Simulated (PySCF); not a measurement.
## Indirect couplings

Cartesian coordinates in Å; atom numbers follow the order of the lines, from 1:
```xyz
10

Ga   -0.0078   -0.0166   -2.4178
C     0.0370   -0.0149   -0.3075
N     0.0339   -0.0086    0.8478
C     0.0297    0.0012    2.2564
H    -1.0078   -0.0272    2.6166
H     0.5189    0.9171    2.6150
H     0.5729   -0.8784    2.6281
F     1.7044   -0.0228   -2.7964
F    -0.8732    1.4797   -2.7181
F    -0.8836   -1.5062   -2.7197
```

Indirect spin–spin couplings were computed at PBE/pcJ-1 (pcSseg-1 on Ga) (spin–dipole term only in couplings to heteroatoms) (PySCF 2.14.0 with density-fitted response routines) on a PBE0-D3(BJ)/def2-SVP structure, for the isolated molecule, without vibrational or relativistic corrections. Couplings are averaged over pairs made equivalent by symmetry, fast rotation or ring inversion, so a value needn't be that of the named pair in this geometry, while other rotamers aren't included; one pair stands for each set, and the list holds those of at least 0.8 Hz over up to four bonds.

Isotopes: 13C, 1H, 15N, 19F.

| pair | bonds | J (Hz) |
| --- | --- | --- |
| C2, N3 | 1 | ? |
| N3, C4 | 1 | -12.4 |
| C4, H5 | 1 | 140.3 |
| C2, C4 | 2 | -4.0 |
| C2, F8 | 2 | 28.3 |
| N3, H5 | 2 | ? |
| H5, H6 | 2 | -15.2 |
| F8, F9 | 2 | -110.5 |
| C2, H5 | 3 | ? |
| N3, F8 | 3 | -1.0 |

Estimate the withheld couplings, with signs.

Answers


- 1J(C2,N3) = -27.5 Hz (bond length 1.155 Å)
- 2J(N3,H5) = 2.5 Hz
- 3J(C2,H5) = 4.0 Hz

Relativistic effects of the heavier atoms present are left out.

Timing: the PBE/pcJ-1 Ga:pcSseg-1 indirect spin-spin coupling run behind this (10 atoms in its input) took 24 s of wall time on one thread of Intel Xeon 6975P-C, with a peak memory of 0.82 GiB. The host was shared, so the time is rough.
